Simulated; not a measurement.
The numbers below are computed, except where a source is named.
All-electron atom: Nd2+ in [Xe] 4f4 (the NIST ground configuration). Level of theory: scalar-relativistic Kohn-Sham, SCAN, spin-polarised, spherical densities, finite nucleus; open shells are filled with parallel spins first (spin-orbit coupling, left out, can overturn this in heavy ions); meta-GGA in the generalised Kohn-Sham scheme; Fermi nuclear charge, rms radius 4.9123 fm (a radial shooting solver on a logarithmic mesh with Libxc functionals).

Normalised radial functions P(r) = r R(r), r in bohr:

r,4d down
0.003391,0.0002
0.003885,0.0003
0.004486,0.0004
0.00514,0.0006
0.005936,0.0009
0.006801,0.0012
0.007854,0.0018
0.008998,0.0027
0.01039,0.0039
0.01191,0.0057
0.01375,0.0083
0.01575,0.0119
0.01805,0.0169
0.02084,0.0244
0.02388,0.0343
0.02758,0.0489
0.0316,0.0675
0.03649,0.0940
0.04181,0.1269
0.04828,0.1720
0.05531,0.2254
0.06388,0.2941
0.07319,0.3702
0.08452,0.4600
0.09684,0.5486
0.1118,0.6383
0.1281,0.7064
0.148,0.7449
0.1695,0.7328
0.1958,0.6525
0.2243,0.5021
0.2591,0.2618
0.2968,-0.0301
0.34,-0.3630
0.3927,-0.7162
0.4499,-1.0073
0.5196,-1.2264
0.5953,-1.3186
0.6875,-1.2894
0.7876,-1.1590
0.9096,-0.9511
1.042,-0.7289
1.204,-0.5050
1.379,-0.3264
1.592,-0.1901
1.824,-0.1029
2.107,-0.0477
2.414,-0.0208
2.788,-0.0074
3.194,-0.0024
3.689,-0.0006
4.226,-0.0001
4.881,0.0000
5.592,0.0000

4d down: eigenvalue -128.94 eV, 1 radial node at r = 0.293 bohr, <r> = 0.708 bohr, 90 % of the charge inside 1.07 bohr.

Empty levels of this run are not shown, since the potential may be unsettled where no density lies.

Timing: the calculation behind this took 0.25 s (wall time) on one thread of Arm Neoverse V2. The host was shared with other jobs.
